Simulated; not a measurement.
Reactions of C₃H₈AlF, SMILES `CC[CH2][AlH][F]`.

Computed with an electronic-structure code on PBE0-D4/def2-TZVP structures; ΔE is electronic, products minus reactants. CBS: MP2 limit from def2 TZ/QZ plus the TZ coupled-cluster correction, frozen cores. This one scheme is used for every species. Functionals use def2-TZVPP. Each species was taken in one conformer, which may not be the lowest. Close contacts that the SMILES don't draw, and that count in the energies: Cl···Al 2.53 Å in `[AlH2][SiH2][SiH2]Cl`; Al···F 1.96 Å in `[F][AlH][SiH2][SiH2][AlH2]`.

```tsv
reaction	r2SCAN-D4 (kJ/mol)	CCSD/CBS(def2) (kJ/mol)	CCSD(T)/CBS(def2) (kJ/mol)
`CC[CH2][AlH][F]` + `C=C(C)NC=N` → `N=C[NH][AlH][F]` + `C=C(C)CCC`	-97	-113	-111
`CC[CH2][AlH][F]` + `O[SiH3]` → `[F][AlH2]` + `CCC[SiH2]O`	-2	-3	-3
`CC[CH2][AlH][F]` + `O[SiH3]` → `[F][AlH][O][SiH3]` + `CCC`	-177	-180	-177
`CC[CH2][AlH][F]` + `O[SiH2]N[SiH3]` → `[F][AlH][NH][SiH3]` + `CCC[SiH2]O`	-35	-34	-34
`CC[CH2][AlH][F]` + `N=CO` → `N=[C](O)[AlH][F]` + `CCC`	6	7	6
`CC[CH2][AlH][F]` + `N=C=O` → `O=C=[N][AlH][F]` + `CCC`	-157	-162	-158
`CC[CH2][AlH][F]` + `O[SiH2]F` → `O[SiH2][AlH][F]` + `CCCF`	227	238	237
`CC[CH2][AlH][F]` + `[AlH2][SiH2][SiH2]Cl` → `[F][AlH][SiH2][SiH2][AlH2]` + `CCCCl`	87	91	89
`CC[CH2][AlH][F]` + `CS[SiH2]S` → `C[S][AlH][F]` + `CCC[SiH2]S`	-50	-52	-51
`CC[CH2][AlH][F]` + `N[SiH3]` → `[F][AlH][NH][SiH3]` + `CCC`	-120	-121	-120
```

Largest T1 diagnostic: 0.018, for `N=C=O`.

Wall times of runs on species here (4 to 18 atoms): PBE0-D4/def2-TZVPP single point (25 runs), 0.3 to 5.5 s each on 2 to 4 threads, plus one NVIDIA H100 GPU for 2 of the runs; PBE0-D4/def2-TZVP vibrational analysis (19 runs), 3 s to 3.9 min each on 2 to 4 threads. They ran on various AMD EPYC, Arm Neoverse and Intel Xeon processors (where recorded). Some hosts and some GPUs were shared, so the times are rough. The program was a development build.
